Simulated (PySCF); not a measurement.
CH, charge +1, singlet, at a GFN2-xTB geometry (a state made from the parent by changing its charge). Base run: PySCF with B3LYP/def2-SVP.

The PySCF input:
```python
from pyscf import gto, scf, dft

mol = gto.Mole()
mol.atom = '''
    C    -0.000000   -0.000000   -0.171462
    H     0.000000    0.000000    1.028772
'''
mol.basis = 'def2-svp'
mol.charge = 1
mol.spin = 0
mol.verbose = 4
mol.build()

mf = dft.RKS(mol)
mf.xc = 'b3lyp'
mf.kernel()
```

The base run was repeated with changes; each row names its change, and settings that it needs were set with it.

```json
[
 {"change": "base", "ΔE vs base (µEh)": "0.0", "fitting functions": "-"},
 {"change": "auxbasis = def2-universal-jfit", "ΔE vs base (µEh)": "32.4", "fitting functions": "60"},
 {"change": "auxbasis = cc-pvqz-jkfit", "ΔE vs base (µEh)": "-20.8", "fitting functions": "157"},
 {"change": "auxbasis = even-tempered beta=1.6", "ΔE vs base (µEh)": "-0.6", "fitting functions": "216"},
 {"change": "auxbasis = default (with mf = mf.density_fit())", "ΔE vs base (µEh)": "-13.9", "fitting functions": "93"},
 {"change": "auxbasis = even-tempered beta=3.0", "ΔE vs base (µEh)": "-66.0", "fitting functions": "97"},
 {"change": "only_dfj = on; auxbasis = def2-universal-jfit", "ΔE vs base (µEh)": "-70.7", "fitting functions": "60"},
 {"change": "auxbasis = cc-pvdz-jkfit", "ΔE vs base (µEh)": "-44.6", "fitting functions": "93"},
 {"change": "auxbasis = cc-pvtz-jkfit", "ΔE vs base (µEh)": "-30.1", "fitting functions": "109"},
 {"change": "auxbasis = def2-svp-ri", "ΔE vs base (µEh)": "-1370", "fitting functions": "62"}
]
```

A fitting set is made for a task (jfit for Coulomb, jkfit for Coulomb and exchange, ri for correlation) and for a family of orbital bases.
